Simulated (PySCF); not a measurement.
Isomers of C7H5NS, one GFN2-xTB conformer each. Single-point energies are computed at PBE0/pcSseg-1 (PySCF, gas phase, no added dispersion term), electronic only.

**Question.** Rank them by PBE0/pcSseg-1 energy, lowest first (kJ/mol).
A. `c1c2ccsc2cnc1`
B. `[S:1]=[C:2]=[CH:3][c:4]1[cH:5][cH:6][n:7][cH:8][cH:9]1` with C2–C3–C4–C5 0°
C. `[S:1]=[C:2]=[N:3][c:4]1[cH:5][cH:6][cH:7][cH:8][cH:9]1` with C2–N3–C4–C5 180°
D. `c1ccc2sncc2c1` (1,2-benzisothiazole)
E. `[N:1]#[C:2][c:3]1[cH:4][cH:5][cH:6][c:7]([SH:8])[cH:9]1` with C6–C7–S8–H 180°
F. `[N:1]#[C:2]/[CH:3]=[CH:4]/[c:5]1[cH:6][cH:7][cH:8][s:9]1` with C3–C4–C5–C6 0°
G. benzothiazole (`c1ccc2scnc2c1`)

**Answer.** G (0.0), A (26.9), D (32.2), C (40.2), E (73.5), F (145.3), B (156.2).

As drawn, the highest has cumulated double bonds, a C=S bond and a C=C bond outside aromatic rings, which the lowest lacks. Neighbours about 10 kJ/mol apart or less (c1cc2ccsc2cn1 and c1ccc2sncc2c1; c1ccc2sncc2c1 and S=C=Nc1ccccc1) can change places with a better method, another conformer or zero-point energy. GFN2-xTB itself gives, in the same order: 0.0, 27.8, 21.8, 36.4, 136.6, 207.6, 166.0. Both levels put the same isomer lowest; measured from each level's own lowest isomer, the values differ by up to 63.1 kJ/mol (N#Cc1cccc(S)c1: 136.6 against 73.5).

**Question.** Which frontier levels, dipoles and rotational constants go with these structures?

**Answer.** 
```csv
SMILES,"HOMO (eV, PBE0/pcSseg-1)",LUMO (eV),dipole (D),"A, B, C (MHz)"
c1ccc2scnc2c1,-7.02,-1.16,1.30,"3214, 1353, 952.1"
c1cc2ccsc2cn1,-6.85,-1.33,2.78,"3257, 1329, 944.2"
c1ccc2sncc2c1,-6.83,-1.39,2.74,"3322, 1320, 944.8"
S=C=Nc1ccccc1,-6.75,-1.35,2.72,"5487, 627.5, 563.1"
N#Cc1cccc(S)c1,-7.00,-1.74,3.46,"2785, 906.4, 683.8"
N#C/C=C/c1cccs1,-6.89,-2.38,5.61,"4845, 661.3, 581.9"
S=C=Cc1ccncc1,-6.61,-2.70,2.32,"4685, 681.3, 594.8"
```

Cost: 7 timed runs behind this (PBE0/pcSseg-1 NMR shielding; inputs of 14 atoms) needed 24 to 56 s of wall time each (median 26 s), on one thread of Arm Neoverse V2 or Intel Xeon at 2.7 GHz (where recorded). Some hosts were shared, so the times are rough.
